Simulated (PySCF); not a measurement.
C$_{4}$H$_{8}$O$_{2}$S, quintet, at a GFN2-xTB geometry of the parent state (a higher spin typed on purpose: for a closed-shell molecule this is an excited state).

The PySCF input:
```python
from pyscf import gto, scf, dft

mol = gto.Mole()
mol.atom = '''
    O     1.599527    0.875451   -0.676870
    S     0.602141    0.398753    0.241387
    O     0.786503    0.704641    1.633386
    C    -1.066395    0.927887   -0.299577
    C    -1.607022   -0.314401   -0.972772
    C    -1.150763   -1.511876   -0.132773
    C     0.351035   -1.401616    0.012803
    H    -1.617656    1.197006    0.596054
    H    -0.960681    1.781152   -0.959337
    H    -2.694366   -0.288813   -1.053931
    H    -1.188259   -0.397225   -1.977514
    H    -1.442733   -2.450882   -0.604557
    H    -1.618134   -1.461242    0.852482
    H     0.753413   -1.918410    0.876248
    H     0.884786   -1.682331   -0.889848
'''
mol.basis = '3-21g'
mol.charge = 0
mol.spin = 4
mol.verbose = 4
mol.build()

mf = dft.ROKS(mol)
mf.xc = 'b3lyp'
mf.kernel()
```

What does this run give for the nuclear repulsion energy, dipole moment, Mulliken (on the basis functions themselves) charges in atom order, <S^2>, number of basis functions, total energy?


```yaml
nuclear_repulsion_energy: 431.1598 Eh
dipole_moment: 1.76 D
Mulliken (on the basis functions themselves) charges in atom order: O1 -0.35, S2 1.17, O3 -0.35, C4 -0.71, C5 -0.38, C6 -0.38, C7 -0.71, H8 0.23, H9 0.23, H10 0.20, H11 0.20, H12 0.20, H13 0.20, H14 0.23, H15 0.23
"<S^2>": 6.000
number_of_basis_functions: 83
total_energy: -1402.933233 Ry
```

These values belong to the state on which the SCF converged, which isn't shown to be the lowest.

Roughly what does it cost on one core?

about 70 core-seconds (a rough figure).
